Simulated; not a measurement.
The seaborgium ion Sg+, 105 electrons, occupied as [Rn] 5f14 6d3 7s2 (the NIST ground configuration).

Calculated with a radial shooting solver on a logarithmic mesh with Libxc functionals: scalar-relativistic Kohn-Sham, BP86, spin-polarised, spherical densities, point nucleus; open shells are filled with parallel spins first (spin-orbit coupling, left out, can overturn this in heavy ions).

Energy parts (eV):
| part | energy |
|---|---|
| total | -1103083.17 |
| kinetic | 1412660.43 |
| electron-nucleus | -2897423.01 |
| Hartree | 398510.46 |
| exchange-correlation | -16831.06 |

Orbitals (lengths in bohr, moments of r in powers of bohr; r(max) is where P^2 peaks; r(90%) holds 90 % of the orbital's charge):
| orbital | occ. | eigenvalue (eV) | r(max) | r(90%) | <r^4> | <1/r> |
|---|---|---|---|---|---|---|
| 1s up | 1 | -166559.4 | 0.006024 | 0.0204 | 8.656e-08 | 165.8 |
| 1s down | 1 | -166559.4 | 0.006024 | 0.0204 | 8.656e-08 | 165.8 |
| 2s up | 1 | -33023.74 | 0.03795 | 0.0716 | 0.00001096 | 39.04 |
| 2s down | 1 | -33023.68 | 0.03795 | 0.0716 | 0.00001096 | 39.04 |
| 2p up | 3 | -25609.73 | 0.03432 | 0.0734 | 0.00001216 | 29.09 |
| 2p down | 3 | -25609.67 | 0.03432 | 0.0734 | 0.00001216 | 29.09 |
| 3s up | 1 | -8708.941 | 0.1090 | 0.174 | 0.0003880 | 14.05 |
| 3s down | 1 | -8708.924 | 0.1090 | 0.174 | 0.0003880 | 14.05 |
| 3p up | 3 | -6716.515 | 0.1161 | 0.189 | 0.0005380 | 11.35 |
| 3p down | 3 | -6716.497 | 0.1161 | 0.189 | 0.0005380 | 11.35 |
| 3d up | 5 | -5388.189 | 0.09578 | 0.179 | 0.0004272 | 10.31 |
| 3d down | 5 | -5388.150 | 0.09578 | 0.179 | 0.0004272 | 10.31 |
| 4s up | 1 | -2409.331 | 0.2417 | 0.361 | 0.007361 | 6.147 |
| 4s down | 1 | -2409.281 | 0.2417 | 0.361 | 0.007361 | 6.147 |
| 4p up | 3 | -1764.419 | 0.2667 | 0.403 | 0.01138 | 5.114 |
| 4p down | 3 | -1764.376 | 0.2667 | 0.403 | 0.01138 | 5.114 |
| 4d up | 5 | -1258.223 | 0.2692 | 0.425 | 0.01388 | 4.596 |
| 4d down | 5 | -1258.170 | 0.2692 | 0.425 | 0.01388 | 4.596 |
| 4f up | 7 | -766.8043 | 0.2283 | 0.421 | 0.01323 | 4.249 |
| 4f down | 7 | -766.7552 | 0.2283 | 0.421 | 0.01323 | 4.249 |
| 5s up | 1 | -591.4435 | 0.4862 | 0.710 | 0.1126 | 2.879 |
| 5s down | 1 | -591.3232 | 0.4862 | 0.710 | 0.1126 | 2.879 |
| 5p up | 3 | -381.1640 | 0.5516 | 0.821 | 0.2007 | 2.389 |
| 5p down | 3 | -381.0622 | 0.5516 | 0.821 | 0.2006 | 2.389 |
| 5d up | 5 | -202.3892 | 0.6104 | 0.957 | 0.3665 | 2.022 |
| 5d down | 5 | -202.2898 | 0.6104 | 0.957 | 0.3655 | 2.023 |
| 5f up | 7 | -38.9730 | 0.7036 | 1.34 | 1.471 | 1.518 |
| 5f down | 7 | -38.6570 | 0.7032 | 1.33 | 1.414 | 1.525 |
| 6s up | 1 | -100.7500 | 0.9955 | 1.53 | 2.401 | 1.248 |
| 6s down | 1 | -100.1362 | 0.9938 | 1.52 | 2.357 | 1.254 |
| 6p up | 3 | -49.9470 | 1.220 | 1.97 | 6.622 | 0.9483 |
| 6p down | 3 | -48.7057 | 1.214 | 1.96 | 6.451 | 0.9565 |
| 6d up | 3 | -12.6417 | 1.709 | 3.27 | 49.36 | 0.5953 |
| 6d down | 0 | -10.9523 | 1.698 | 3.38 | 56.91 | 0.5890 |
| 7s up | 1 | -15.0059 | 2.422 | 3.95 | 105.1 | 0.4585 |
| 7s down | 1 | -13.5548 | 2.457 | 4.08 | 119.8 | 0.4452 |

The highest occupied level is 6d up at -12.642 eV. Spin moment in Bohr magnetons: 3.

The calculation behind this took 0.53 s of wall time on one thread (processor not recorded).
